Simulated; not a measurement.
One group Y is varied and pulled off as a radical: football cage [(HSn)11(YSn)O14(OH)6]2+, five-coordinate site. Gas-phase values, no solvent. Each species was relaxed from one start; no search for lower structures was made at this level. In the def2 sets, heavy atoms carry core potentials. Strings in code marks are SMILES.

The HOMO–LUMO gap from two functionals at the same geometries (PBE-D3(BJ)/def2-SVP), both: PBE-D3(BJ)/def2-SVP and B3LYP-D3(BJ)/def2-SVP. B3LYP has the VWN-RPA correlation part, as in Gaussian.

```json
[
 {"species": "Y = methyl (football cage [(HSn)11(methylSn)O14(OH)6]2+, five-coordinate site)", "PBE-D3(BJ)/def2-SVP (eV)": "3.81", "B3LYP-D3(BJ)/def2-SVP (eV)": "5.49"},
 {"species": "Y = isopropyl (football cage [(HSn)11(isopropylSn)O14(OH)6]2+, five-coordinate site)", "PBE-D3(BJ)/def2-SVP (eV)": "3.44", "B3LYP-D3(BJ)/def2-SVP (eV)": "4.96"},
 {"species": "Y = n-butyl (football cage [(HSn)11(n-butylSn)O14(OH)6]2+, five-coordinate site)", "PBE-D3(BJ)/def2-SVP (eV)": "3.45", "B3LYP-D3(BJ)/def2-SVP (eV)": "5.03"},
 {"species": "Y = trifluoromethyl (football cage [(HSn)11(trifluoromethylSn)O14(OH)6]2+, five-coordinate site)", "PBE-D3(BJ)/def2-SVP (eV)": "3.72", "B3LYP-D3(BJ)/def2-SVP (eV)": "5.42"}
]
```

Over these rows, drawn at random from the members with no instability flagged (it was tested for open shells, ions and some series alone), PBE minus B3LYP-D3(BJ): mean -1.62 eV, from -1.70 eV to -1.52 eV.
